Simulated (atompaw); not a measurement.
## Building the PAW (atompaw) potential for Hf (PBEsol, scalar-relativistic).

atompaw 4.2.0.5 was run on this input:

```
Hf 72
GGA-PBESOL scalarrelativistic loggrid 2001 logderivrange -8 5 326
6 6 5 4 0 0
6 0 0.5
6 1 0
5 2 2
0 0 0
c
c
c
c
v
v
c
c
c
v
v
c
c
v
c
2
2.65 2.50 2.60 2.30
n
n
y
-0.4
n
custom rrkj vanderbiltortho besselshape
bessel
1.80
1.60
1.65
2.55
2.65
2.65
PWSCFOUT
UPFDX 0.0125d0 UPFXMIN -7.d0 UPFZMESH 72.d0
END
```

Command:

```bash
atompaw < Hf.input > Hf.log
```

Output (summary file):

```
Completed calculations for Hf (AE)

 Exchange-correlation type: GGA, Perdew-Burke-Ernzerhof modified (PBEsol)

 Radial integration grid is logarithmic
 r0 =   9.4764859E-05 h =   6.8230699E-03   n =      2001 rmax =   8.0000000E+01

 Scalar relativistic calculation

 AEatom converged in  55 iterations
   nz     =  72.00
   delta  =       2.703144930631E-16

 All Electron Orbital energies:
  n  l      occupancy      energy
  1  0      2.0000000E+00 -4.7976009E+03
  2  0      2.0000000E+00 -8.2116331E+02
  3  0      2.0000000E+00 -1.8770512E+02
  4  0      2.0000000E+00 -3.8432321E+01
  5  0      2.0000000E+00 -5.7272554E+00
  6  0      5.0000000E-01 -1.0401572E+00
  2  1      6.0000000E+00 -7.2117643E+02
  3  1      6.0000000E+00 -1.5784051E+02
  4  1      6.0000000E+00 -2.8634617E+01
  5  1      6.0000000E+00 -3.4158632E+00
  6  1      0.0000000E+00 -6.6452655E-01
  3  2      1.0000000E+01 -1.2249090E+02
  4  2      1.0000000E+01 -1.5978768E+01
  5  2      2.0000000E+00 -9.4621729E-01
  4  3      1.4000000E+01 -2.0391786E+00

 Total energy
   Total                    :   -30146.27341521478593

 ---
 Completed calculations for Hf (SC)

 Exchange-correlation type: GGA, Perdew-Burke-Ernzerhof modified (PBEsol)

 Radial integration grid is logarithmic
 r0 =   9.4764859E-05 h =   6.8230699E-03   n =      2001 rmax =   8.0000000E+01

 Scalar relativistic calculation

 SCatom converged in   4 iterations
   nz     =  72.00
   delta  =       1.273543994696E-14

 Valence Electron Orbital energies:
  n  l      occupancy      energy
   5  0      2.0000000E+00 -5.7272554E+00
   6  0      5.0000000E-01 -1.0401572E+00
   5  1      6.0000000E+00 -3.4158632E+00
   6  1      0.0000000E+00 -6.6452655E-01
   5  2      2.0000000E+00 -9.4621729E-01

 Total energy
   Total                    :   -30146.27341526786040
   Valence                  :     -685.48737084660661

 PAW parameters:
       lmax =            2
         rc =    2.6572195560737648
        irc =         1502
   rc_shape =    2.5160588699238109
    rc_vloc =    2.6033793454503096
    rc_core =    2.3024881329708089
   Vloc: truncated form - Vps(r)=A.sin(qr)/r for r<rc
   Projector type: RRKJ pseudization + Vanderbilt ortho.
   Bessel compensation charge shape zeroed at   2.5161E+00

 Number of basis functions     6
 No.   n  nodes  l      Energy         Cp coeff         Occ
  1    5    4    0   -0.5727255E+01 -0.3378790E+00  0.2000000E+01
  2    6    5    0   -0.1040157E+01 -0.4216174E+01  0.5000000E+00
  3    5    3    1   -0.3415863E+01 -0.1812638E+00  0.6000000E+01
  4    6    4    1   -0.6645266E+00  0.1569563E+02  0.0000000E+00
  5    5    2    2   -0.9462173E+00 -0.8163925E+02  0.2000000E+01
  6  999    3    2   -0.4000000E+00 -0.1255756E+01  0.0000000E+00

 Eigenvalues of overlap operator (in the basis of projectors):
    1        5.85339699E-02
    2        2.74051395E-01
    3        4.51483086E-01
    4        8.83619102E+00
    5        1.85196279E+02
    6        2.11289359E+02

 Orbital leakage outside PAW augmentation regions
   orb  is_core?  %out_of_sphere
   1 0    T           0.00
   2 0    T           0.00
   3 0    T           0.00
   4 0    T           0.00
   5 0    F           0.19
   6 0    F          64.13
   2 1    T           0.00
   3 1    T           0.00
   4 1    T           0.00
   5 1    F           1.39
   6 1    F          85.77
   3 2    T           0.00
   4 2    T           0.00
   5 2    F          25.78
   4 3    T           0.14

 Summary of PAW energies
   Total valence energy     :   -685.48737150315583
   Smooth energy            :     53.38735943515632
   One center               :   -738.87473093831215
   Smooth kinetic           :     37.19425850044222
   Vloc energy              :     27.02754613523808
   Smooth exch-corr         :    -16.02536087577668
   One-center xc            :   -589.49641279657146
```

The run took about 32 s on one core of a shared server CPU.
